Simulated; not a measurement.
The numbers below are computed, except where a source is named.
Valence configurations of Es I (all share [Rn]). Code: a radial shooting solver on a logarithmic mesh with Libxc functionals. Model: Dirac Kohn-Sham, LDA (Slater exchange, Perdew-Wang correlation), spin-unpolarised, spherical densities, finite nucleus; open shells fill j = l - 1/2 first; Fermi nuclear charge, rms radius 5.85 fm (estimated from 0.836 A^(1/3) + 0.57 fm). Energies are relative to 5f11 7s2; eigenvalues in eV.

valence           E (eV)  e(5f5/2)  e(5f7/2)  e(6d3/2)  e(7p1/2)  e(7p3/2)
5f11 7s2           0.000    -5.455    -3.677         -         -         -
5f11 7s1 7p1       2.885    -6.744    -4.963         -    -2.022         -
5f9 7s2 7p2       15.347   -18.829   -16.833         -    -3.382         -
5f11 7p2           5.945    -7.898    -6.113         -    -2.506         -
5f11 6d1 7s1       3.139    -5.057    -3.282    -0.995         -         -
5f11 6d2           6.310    -4.911    -3.137    -1.039         -         -
5f11 7s1.5 7p0.5   1.421    -6.119    -4.339         -    -1.740         -
5f8.5 7s2 7p2.5   23.580   -22.786   -20.737         -    -4.034    -2.530
5f10 6d1 7s2       4.054    -9.585    -7.705    -2.155         -         -
5f11 6d0.5 7s1.5   1.564    -5.213    -3.437    -1.022         -         -

NIST lists [Rn] 5f11 7s2 as the ground configuration; this level of theory agrees among the configurations tried. The energies are those of spherical spin-averaged densities, not of single terms.

Time and hardware: 10 timed runs behind this needed 0.19 to 0.23 s of wall time each (median 0.21 s), on one thread (processor not recorded).
